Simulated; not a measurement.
The radium ion Ra2+ inside a hard spherical wall (all orbitals vanish at R), configuration held at [Rn] and not refilled when levels cross. Method: scalar-relativistic Kohn-Sham, LDA (Slater exchange, Perdew-Wang correlation), spin-unpolarised, spherical densities, finite nucleus; Fermi nuclear charge, rms radius 5.7211 fm; computed with a radial shooting solver on a logarithmic mesh with Libxc functionals. Eigenvalues in eV, with the zero of energy where the potential of the charges vanishes at infinity; a dash marks a level that is unbound or too diffuse for the functional's potential to be trusted. A positive occupied level is held by the wall or, in an anion where self-interaction has pushed it up, behind a barrier. The pressure on the wall is -dE/dV.

| R (bohr) | E (hartree) | kinetic (hartree) | e(5p) | e(5d) | e(6s) | e(6p) | e(7s, empty) | e(6d, empty) | pressure (GPa) |
|---|---|---|---|---|---|---|---|---|---|
| free | -24949.6265 | 28803.812 | -172.15 | -81.773 | -47.513 | -28.870 | -12.653 | -11.803 | 0 |
| 20 | -24949.6265 | 28803.812 | -172.15 | -81.773 | -47.513 | -28.870 | -12.653 | -11.803 | < 0.0001 |
| 15 | -24949.6265 | 28803.812 | -172.15 | -81.773 | -47.513 | -28.870 | -12.653 | -11.803 | < 0.0001 |
| 7 | -24949.6264 | 28803.814 | -172.15 | -81.766 | -47.507 | -28.864 | -12.299 | -11.676 | 0.0183 |
| 5 | -24949.6073 | 28804.016 | -171.69 | -81.325 | -47.146 | -28.479 | -8.519 | -10.085 | 4.15 |
| 4 | -24949.4421 | 28805.288 | -169.52 | -79.241 | -45.446 | -26.460 | 1.690 | -5.382 | 59.6 |
| 3 | -24947.9508 | 28813.634 | -160.15 | -70.425 | -37.181 | -15.410 | 41.488 | 14.117 | 970 |
| 2 | -24931.5601 | 28883.220 | -120.33 | -32.043 | 20.171 | 60.494 | 238.86 | 120.30 | 27700 |

Run times: 8 timed runs behind this took 0.15 to 0.18 s of wall time each (median 0.17 s), on one thread (processor not recorded).
